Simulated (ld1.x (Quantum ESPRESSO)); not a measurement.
## americium: ultrasoft pseudisation with LDA (PZ), fully relativistic reference atom.

ld1.x (Quantum ESPRESSO) 7.5 was run on this input:

```
&input
   title='Am', zed=95., rel=2, dft='PZ', iswitch=3,
   config='[Rn] 5f7 6d0 7s1 7p1', rel_dist='average',
   nld=7, rlderiv=3.30, eminld=-6.0, emaxld=5.0, deld=0.02
 /
 &inputp
   pseudotype=3, tm=.true., lloc=-1, rcloc=1.25,
   nlcc=.true., rcore=1.20,
   file_pseudopw='Am.UPF', file_wfcaegen='ae.wfc', file_wfcncgen='nc.wfc', file_beta='beta', file_chi='chi', file_wfcusgen='us.wfc'
 /
8
6S  1  0   2.00   0.00  2.40  2.50  0.0
7S  2  0   1.00   0.00  2.40  2.50  0.0
6P  2  1   6.00   0.00  2.50  2.65  0.0
7P  3  1   1.00   0.00  2.50  2.65  0.0
6D  3  2   0.00   0.00  2.25  3.05  0.0
6D  3  2   0.00   2.45  2.25  3.05  0.0
5F  4  3   7.00   0.00  1.30  1.45  0.0
5F  4  3   0.00   0.95  1.30  1.45  0.0
 &test
   configts(1)='5f7 6s2 6p6 6d0 7s1 7p1'
 /
```

Command:

```bash
ld1.x < Am.in > Am.out
```

The program printed (shortened: banner, matrices, multipoles, cross overlaps and the repeated all-electron block are left out):

```
[... start of the log left out ...]
       Warning: n=3, l=1 expected 1 nodes, found 3
       Setting wfc to zero for this iteration
       (This warning will only be printed once per wavefunction)

       Zero norm: self consistency problem; state:  9 (l=  1, j=0.5)
       Zero norm: self consistency problem; state: 10 (l=  1, j=1.5)
       Zero norm: self consistency problem; state:  5 (l=  1, j=1.5)
       Zero norm: self consistency problem; state:  9 (l=  1, j=0.5)
       Zero norm: self consistency problem; state: 10 (l=  1, j=1.5)
       Zero norm: self consistency problem; state:  3 (l=  0, j=0.5)
       Zero norm: self consistency problem; state:  4 (l=  1, j=0.5)
       Zero norm: self consistency problem; state:  5 (l=  1, j=1.5)

       Warning: n=2, l=0 expected 1 nodes, found 0
       Setting wfc to zero for this iteration
       (This warning will only be printed once per wavefunction)

       Zero norm: self consistency problem; state:  8 (l=  0, j=0.5)

     [... 2 repeated lines left out ...]
       (This warning will only be printed once per wavefunction)

       Zero norm: self consistency problem; state:  1 (l=  3, j=2.5)
       Zero norm: self consistency problem; state:  2 (l=  3, j=3.5)
       Zero norm: self consistency problem; state:  3 (l=  0, j=0.5)
       Zero norm: self consistency problem; state:  4 (l=  1, j=0.5)
       Zero norm: self consistency problem; state:  5 (l=  1, j=1.5)
       Zero norm: self consistency problem; state:  9 (l=  1, j=0.5)
       Zero norm: self consistency problem; state: 10 (l=  1, j=1.5)

 %%%%%%%%%%%%%%%%%%%%%%%%%%%%%%%%%%%%%%%%%%%%%%%%%%%%%%%%%%%%%%%%%%%%%%%%%%%%%%
     Error in routine chargeps (1):
     negative rho
 %%%%%%%%%%%%%%%%%%%%%%%%%%%%%%%%%%%%%%%%%%%%%%%%%%%%%%%%%%%%%%%%%%%%%%%%%%%%%%

     stopping ...
```

The run stopped because the pseudo-density turned negative during the self-consistent test, most likely because a state had been found with a wrong node count and its wave set to zero before.

The run took about 1.3 s on one core of a shared server CPU.
